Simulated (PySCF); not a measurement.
Isomers of C5H14Sn, mass 194.012 u with the commonest isotopes. Method: PySCF, PBE0-D3(BJ)/def2-SVP geometry optimisation, gas phase, def2 core potentials past Kr. One conformer each, none proved a minimum here; rigid rotors. Atoms past krypton carry def2 core potentials.

**Question.** Order these by rotational constant A, largest first.
A. SnH2Me(tBu), `C[C](C)([SnH2][CH3])C`
B. SnEtMe3 (`[CH2]([Sn]([CH3])([CH3])[CH3])C`)
C. SnH2Me(nBu), `[H][Sn]([H])([CH3])[CH2]CCC`

**Answer.** C (5542 MHz), A (2971 MHz), B (2388 MHz).

**Question.** Order these by out-of-plane moment Σ m c² = (Ia + Ib − Ic)/2, largest first.
A. SnEtMe3, `C[CH2][Sn]([CH3])([CH3])[CH3]`
B. SnH2Me(nBu) (`C(C[CH2][SnH2][CH3])C`)
C. `[H][Sn]([H])([CH3])[C](C)(C)C` (SnH2Me(tBu))

**Answer.** A (105.71 u·Å²), C (60.95 u·Å²), B (22.25 u·Å²).

**Question.** Order these by rotational constant C, largest first.
A. `[CH3][SnH2][C](C)(C)C` (SnH2Me(tBu))
B. `[H][Sn]([H])([CH3])[CH2]CCC` (SnH2Me(nBu))
C. SnEtMe3 (`C[CH2][Sn]([CH3])([CH3])[CH3]`)

**Answer.** C (1464 MHz), A (1183 MHz), B (642.7 MHz).

```tsv
SMILES	point group	Ia (u·Å²)	Ib (u·Å²)	Ic (u·Å²)	κ	μa (D)	μb (D)	μc (D)
[H][Sn]([H])([CH3])[C](C)(C)C	near Cs	170.09	379.00	427.18	-0.83	0.39	0.71	0.00
C[CH2][Sn]([CH3])([CH3])[CH3]	near Cs	211.66	345.03	345.26	-1.00	0.01	0.03	0.09
[H][Sn]([H])([CH3])[CH2]CCC	C1	91.19	739.62	786.30	-0.98	0.32	0.74	0.26
```

Timing: 3 timed runs behind this (PBE0-D3(BJ)/def2-SVP geometry optimisation; inputs of 20 atoms) took 3.7 to 4.6 min of wall time each, on one thread of AMD EPYC or Intel Xeon at 2.5 GHz. The hosts were shared, so the times are rough.
